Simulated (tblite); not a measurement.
C7H5NO.
SMILES with atom numbers: `[CH:1]#[C:2]/[CH:3]=[C:4]1[CH:5]=[C:6]/1[NH:7][CH:8]=[O:9]` (hydrogens: H10 on C1; H11 on C3; H12 on C5; H13 on N7; H14 on C8)

Computed with GFN2-xTB (tblite), gas phase: nudged elastic band of 9 images (0 to 8), spring 0.2 eV/Å², climbing image at the end, force threshold 0.05 eV/Å. The top image wasn't refined or checked by frequencies; at this threshold it can lie a kcal/mol or more above the true saddle point of the method.

The band describes a rotation about C6–N7 (vinylic carbon bearing nitrogen, amide nitrogen), followed by the dihedral C4–C6–N7–C8, from the optimised start (180°) to a second optimised geometry at 0°.

Problem. How does the energy change from image to image?

Solution. 
| image | dihedral (°) | E (kJ/mol) | C6–N7 (Å) | C4···C8 (Å) | largest true force (eV/Å) |
| --- | --- | --- | --- | --- | --- |
| 0 | 180 | 0.00 | 1.352 | 3.84 | 0.01 |
| 1 | -156 | 4.03 | 1.354 | 3.82 | 0.07 |
| 2 | -131 | 15.37 | 1.363 | 3.76 | 0.11 |
| 3 | -106 | 30.53 | 1.376 | 3.67 | 0.11 |
| 4 | -81 | 41.31 | 1.386 | 3.57 | 0.03 |
| 5 | -63 | 36.44 | 1.377 | 3.48 | 0.10 |
| 6 | -42 | 23.94 | 1.362 | 3.40 | 0.09 |
| 7 | -19 | 16.30 | 1.354 | 3.36 | 0.04 |
| 8 | 0 | 13.05 | 1.353 | 3.43 | 0.01 |

Barriers of this band. The top is image 4 at -81°: 41.31 kJ/mol forward and 28.26 kJ/mol back; the end lies 13.05 kJ/mol above the start. The central bond is 0.034 Å longer at the top than at the start.

Problem. What rate follows at 200 K for crossing this barrier forward?

Solution. Taking the electronic barrier for the free energy of activation (no zero-point or entropy terms, transmission 1), rate = (kT/h)·exp(−ΔE/kT) ≈ 7 × 10^1 s⁻¹, whose inverse is 1 × 10^-2 s. An error of 1 kcal/mol in the barrier changes this by a factor of 12, and the method and the loose band can each miss by that much or more.

Problem. How would the two end points share their population at 200 K, from these energies alone?

Solution. exp(−ΔE/kT) with ΔE = 0.135 eV gives 0.0004 for the higher one (end) against 1 for the lower, without vibrational, rotational or degeneracy terms.

What follows is the cost of the whole band run. On one thread, Arm Neoverse N1 (aarch64), shared host, this took 6.5 s and 0.18 GiB of memory at its peak.
